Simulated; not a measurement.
Species: Kr2+. Configuration: [Ar] 3d9.5 4s2 4p4 4f0.5 (fractional occupations, a model configuration). Calculated with a radial shooting solver on a logarithmic mesh with Libxc functionals: scalar-relativistic Kohn-Sham, r2SCAN, spin-unpolarised, spherical densities, finite nucleus; meta-GGA in the generalised Kohn-Sham scheme; Fermi nuclear charge, rms radius 4.1884 fm.

Normalised radial functions P(r) = r R(r), r in bohr:

```
   r/bohr * 2p, o 3s, + 3d (the largest magnitude, 2.42, reaches the edge; | marks zero, & curves that meet)
 0.003501                             & o
 0.004745                             &  o
  0.00643                             +* o
 0.008715                             +*  o
  0.01181                             + *  o
  0.01614                             +  * o
  0.02187                             +    &
  0.02964                             +    o  *
  0.04017                             +  o        *
  0.05444                             o+               *
  0.07378                         o   | +                   *
   0.1008                     o       |  +                      *
   0.1366                    o        |    +                     *
   0.1851                        o    |        +             *
   0.2509                             |   o       +  *
     0.34                             |       *    o +
   0.4645                             | *            + o
   0.6296                             *           + o
   0.8532                             *      o+
    1.156                             * o +
    1.567                             & +
    2.141                             &
    2.902                             &
    3.933                             &
     5.33                             &
    7.223                             &
    9.868                             &
    13.37                             &
    18.12                             &
```

2p: eigenvalue -1699.7 eV, 0 radial nodes, <r> = 0.160 bohr, 90 % of the charge inside 0.261 bohr. 3s: eigenvalue -308.30 eV, 2 radial nodes at r = 0.0533, 0.224 bohr, <r> = 0.527 bohr, 90 % of the charge inside 0.782 bohr. 3d: eigenvalue -120.48 eV, 0 radial nodes, <r> = 0.546 bohr, 90 % of the charge inside 0.889 bohr.

Cost: the run behind this took 0.14 s of wall time on one thread (processor not recorded).
